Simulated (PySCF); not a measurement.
# Mayer bond orders and bond lengths

Compound: [Cu(NCMe)2]+, C4H6CuN2 (charge +1 and singlet state).
Structure used (PBE0-D3(BJ)/def2-SVP), in Å, numbered top down from 1:
```
atom  x, y, z in Å
Cu1    0.0102   -0.0007    0.0018
N2     0.0143   -0.0064    1.8649
C3     0.0138   -0.0088    3.0190
C4     0.0125   -0.0119    4.4617
H5    -1.0231   -0.0554    4.8305
H6     0.4920    0.9054    4.8345
H7     0.5658   -0.8882    4.8308
N8     0.0045    0.0001   -1.8616
C9    -0.0031    0.0013   -3.0156
C10   -0.0122    0.0028   -4.4582
H11   -0.6328   -0.8281   -4.8254
H12    1.0144   -0.1163   -4.8353
H13   -0.4258    0.9540   -4.8249
```

Bond orders from the PBE0/pcSseg-1 (pcSseg-2 on Cu) density (PySCF). Isolated species at its PBE0-D3(BJ)/def2-SVP geometry, gas phase.

(1) Give the Mayer order of every bond, beside its length.

(2) Sum the orders of all bonds at each heavy atom with more than one neighbour.

Answers

(1) 
```tsv
bond	length (Å)	Mayer order
Cu1–N2	1.863	0.409
Cu1–N8	1.863	0.409
N2–C3	1.154	2.696
C3–C4	1.443	1.072
C4–H5	1.100	0.914
C4–H6	1.100	0.914
C4–H7	1.100	0.914
N8–C9	1.154	2.696
C9–C10	1.443	1.072
C10–H11	1.100	0.914
C10–H12	1.100	0.914
C10–H13	1.100	0.914
```

(2) Cu1 0.818, N2 3.105, C3 3.768, C4 3.814, N8 3.105, C9 3.768, C10 3.814. Orders between atoms that aren't bonded are not in these sums.

Mayer orders depend on the basis set.

Cost: the PBE0/pcSseg-1 Cu:pcSseg-2 NMR shielding run behind this (13 atoms in its input) took 37 s on one thread of Intel Xeon 6975P-C, with a peak memory of 1.1 GiB. The host was shared with other jobs.
